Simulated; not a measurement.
Molecule: C₂H₂Cl, charge 0, multiplicity 2. SMILES: C(/Cl)=[C]/[H]
Coordinates optimised at B3LYP-D3(BJ)/def2-TZVP:
```
C
C 1 1.2939
H 2 1.0745 1 142.68
H 1 1.0811 2 125.44 3 -180.00
Cl 1 1.7730 4 112.00 2 -180.00
```
Charge 0, spin multiplicity 2.

Wanted: atomisation energy, in kcal/mol. Conventions: non-relativistic; no spin-orbit coupling; six Cartesian d functions in 6-31G* and its kin unless marked 5d; open shells spin-unrestricted; atomisation electronic, to ground-state atoms; dispersion terms only where a functional's name holds one. First-principles rows: single points at B3LYP-D3(BJ) geometries.

| species | coefficient | E at PBE/6-31G*, Eh | E at wB97M-V/def2-TZVPD, Eh |
|---|---|---|---|
| [H]/[C]=C\Cl | -1 | -537.18994 | -537.48445 |
| C atom | +2 | -37.78288 | -37.84643 |
| Cl atom | +1 | -459.92714 | -460.12609 |
| H atom | +2 | -0.49743 | -0.49411 |

 1 Eh = 627.5095 kcal/mol.

Compute it at each level from the table.


- PBE/6-31G*: the sum of coefficient times E is 0.70218 Eh, or 440.62 kcal/mol. Result: 440.6 kcal/mol.
- wB97M-V/def2-TZVPD: the sum of coefficient times E is 0.67728 Eh, or 425.00 kcal/mol. Result: 425.0 kcal/mol.
